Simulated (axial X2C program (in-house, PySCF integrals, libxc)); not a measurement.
**BkP: from Re and ωe to a spectrum**

A bond curve at the TPSS level, with spin–orbit coupling, was computed with an in-house all-electron X2C program for linear molecules (integrals from PySCF) (basis Bk dyall-cv3z [15s17p11d8f4g], P dyall-v3z [8s7p2d1f] (cores contracted in-house)) for the state Ω = 6 (⟨Sz⟩ = 2.85, ⟨Lz⟩ = 3.15 at TPSS). Its fit gives Re = 2.3635 Å, ωe = 383.2 cm⁻¹, ωexe = 1.14 cm⁻¹ and αe = 4.085e-04 cm⁻¹; the masses are 247.0703 and 30.9738 u. Two-component means X2C with spin–orbit coupling and atomic mean-field Coulomb and Gaunt terms.

Problem. Find the reduced mass, Be and the force constant.

Solution. From the TPSS values: μ = 27.5234 u. Be = 16.8576/(μ Re²) = 0.1096 cm⁻¹. k = 5.8918×10⁻⁷ μ ωe² = 2.38 mdyn/Å.

Problem. Estimate the centrifugal constant by the Kratzer relation.

Solution. D = 4Be³/ωe² = 3.59e-08 cm⁻¹.

Problem. The dipole moment p changes by 3.75 D/Å at Re. What harmonic infrared intensity follows?

Solution. I = 42.256 × (dp/dR)²/μ = 22 km/mol.

Problem. A Morse curve ties αe to the other constants (Pekeris). How well does that hold?

Solution. αe(Morse) = 6Be²/ωe × (√(ωexe/Be) − 1) = 4.187e-04 cm⁻¹; the TPSS curve gives 4.085e-04 cm⁻¹, a ratio of 1.03.

Problem. Where do the fundamental and the first overtone lie?

Solution. ν(1←0) = ωe − 2ωexe = 380.9 cm⁻¹; ν(2←0) = 2ωe − 6ωexe = 759.6 cm⁻¹.

The state is one determinant whose occupation by symmetry is held fixed; it was picked as the lowest of a PBE0 search that is not exhaustive. Density functionals use the spin component along the axis (collinear). The functionals have no current-density term, which raises determinants with orbital currents, atoms included. With several unpaired electrons one determinant need not be a pure state. Open-shell Ω = 0 determinants with evenly filled partner blocks cannot be reached by this program, so the Ω shown need not be the lowest component. At some level and bond length an empty orbital lies below a filled one. The stretched end of a curve changes character and is left out. The lowest spin-free determinant has another configuration (M_S = 3, Λ = 2), so the order of states is uncertain and this need not be the ground state.

Cost: the run behind this (2 atoms in its input) took 43 s on 2 threads of Arm Neoverse V2. The host was shared with other jobs.
